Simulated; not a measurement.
Values are calculated unless marked as measured or tabulated.
Task: The mean radii <r> (bohr) of the occupied orbitals of an atom or ion are listed with their occupations. Level of theory: scalar-relativistic Kohn-Sham, PBE, spin-polarised, spherical densities, finite nucleus; Fermi nuclear charge, rms radius of each element as measured or else 0.836 A^(1/3) + 0.57 fm (a radial shooting solver on a logarithmic mesh with Libxc functionals).

| orbital | occ. | <r> |
|---|---|---|
| 1s up | 1 | 0.01529 |
| 1s down | 1 | 0.01529 |
| 2s up | 1 | 0.06431 |
| 2s down | 1 | 0.06431 |
| 2p up | 3 | 0.05883 |
| 2p down | 3 | 0.05883 |
| 3s up | 1 | 0.1659 |
| 3s down | 1 | 0.1659 |
| 3p up | 3 | 0.1685 |
| 3p down | 3 | 0.1685 |
| 3d up | 5 | 0.1528 |
| 3d down | 5 | 0.1528 |
| 4s up | 1 | 0.3633 |
| 4s down | 1 | 0.3633 |
| 4p up | 3 | 0.3884 |
| 4p down | 3 | 0.3884 |
| 4d up | 5 | 0.4064 |
| 4d down | 5 | 0.4063 |
| 4f up | 7 | 0.4177 |
| 4f down | 7 | 0.4177 |
| 5s up | 1 | 0.7887 |
| 5s down | 1 | 0.7887 |
| 5p up | 3 | 0.8950 |
| 5p down | 3 | 0.8942 |
| 5d up | 5 | 1.122 |
| 5d down | 5 | 1.113 |
| 6s up | 1 | 1.893 |
| 6s down | 1 | 1.875 |
| 6p up | 3 | 2.343 |

Name the element and its charge. Open shells, if any, are filled with parallel spins first.

Result: Z = 85, astatine, charge +2: At2+ in [Hg] 6p3. The 1s radius gives Z: for a bare nucleus <r> = (2 gamma + 1)/(2Z) with gamma = sqrt(1 - (Z/c)^2), 0.01511 bohr for Z = 85, and screening makes it slightly larger (0.01529 here). The occupations add up to 83, and the charge is Z minus that.

Timing: the run behind this took 0.31 s (wall time) on one thread (processor not recorded).
